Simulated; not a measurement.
Series Gevinyl3X: PBE0-D4/def2-SVP single points on relaxed structures, gas phase. A negative affinity means that the extra electron isn't bound at that geometry and level; within about 0.2 eV of zero the sign isn't settled. Binding counts from free atoms in the multiplicity of their measured ground term, without zero-point energy. Sets without diffuse functions give affinities that are too small. A dash marks a value that wasn't run or was left out as unsound. The structures are stationary points that may keep the symmetry of their start. Remarks come from the PBE and PBE0 runs and from stability tests at other levels; not every state was tested. A HOMO above zero means that the electron is unbound at that level and held by the basis, or that self-interaction error raises the level; the energy of removing that electron tells which. HOMO above LUMO (over both spins in singlets and doublets, within one spin in higher multiplets; at PBE or PBE0), or a gap under 0.15 eV within one spin, warns that the state may not be the lowest or that an electron is smeared out.

```tsv
species	atoms	state	geometry	HOMO (eV)	LUMO (eV)	gap (eV)	vertical IE (eV)	vertical EA (eV)	vertical triplet (eV)	binding per atom (eV)	point group (within 0.1 Å)	remarks
Ge(vinyl)3(nBu) (C10H18Ge)	29	singlet	PBE0-D4/def2-SVP	-7.34	0.01	7.35	8.89	-1.48	4.21	4.28	–	HOMO above zero (-1 doublet), gap within one spin near zero at PBE or PBE0 (-1 doublet)
Ge(vinyl)3(tBu) (C10H18Ge)	29	singlet	PBE-D4/def2-SVP	-6.95	-0.30	6.65	8.50	-1.16	4.05	4.28	–	HOMO above zero (-1 doublet), gap within one spin near zero at PBE or PBE0 (-1 doublet)
Ge(vinyl)3(NEt2) (C10H19GeN)	31	singlet	PBE0-D4/def2-SVP	-5.74	-0.19	5.56	7.34	-1.27	4.18	4.25	–	HOMO above zero (-1 doublet)
Ge(vinyl)3(NHtBu) (C10H19GeN)	31	singlet	PBE-D4/def2-SVP	-6.23	-0.53	5.71	7.89	–	3.95	4.26	–	gap within one spin near zero at PBE or PBE0 (+1 doublet)
```

**Question.** Estimate the rows for Ge(vinyl)3(pyrrolidide) (C10H17GeN) (singlet, PBE-D4/def2-SVP geometry).

**Answer.** 
```
                            species  atoms    state         geometry  HOMO (eV)  LUMO (eV)  gap (eV)  vertical IE (eV)  vertical EA (eV)  vertical triplet (eV)  binding per atom (eV)  point group (within 0.1 Å)                                                    remarks
Ge(vinyl)3(pyrrolidide) (C10H17GeN)     29  singlet  PBE-D4/def2-SVP      -5.98      -0.57      5.41              7.61                 –                   4.00                   4.35                           –  gap within one spin near zero at PBE or PBE0 (+1 doublet)
```

The gap (eV) runs from 5.41 (Ge(vinyl)3(pyrrolidide)) to 7.35 (Ge(vinyl)3(nBu)). The vertical IE (eV) runs from 7.34 (Ge(vinyl)3(NEt2)) to 8.89 (Ge(vinyl)3(nBu)). The vertical EA (eV) runs from -1.48 (Ge(vinyl)3(nBu)) to -1.16 (Ge(vinyl)3(tBu)). The vertical triplet (eV) runs from 3.95 (Ge(vinyl)3(NHtBu)) to 4.21 (Ge(vinyl)3(nBu)).

Cost: 28 of the runs behind this (inputs of 29 to 31 atoms) needed 3.5 s to 2.6 min of wall time each (median 21 s), on 4 threads of various AMD EPYC, Arm Neoverse and Intel Xeon processors. Among them: PBE0-D4/def2-SVP single point (18 runs), 3.5 to 34 s each; PBE-D4/def2-SVP relaxation (3 runs), 20 to 69 s each; PBE0-D4/def2-SVP relaxation (2 runs), 1.9 to 2.6 min each. Launch command: `dft run in.yaml --threads 4 --pin off --events-out ev --progress --plain --max-ram 6963MiB`. The times give a sense of scale, and aren't a controlled comparison. The hosts were shared with other jobs. The program was a development build.
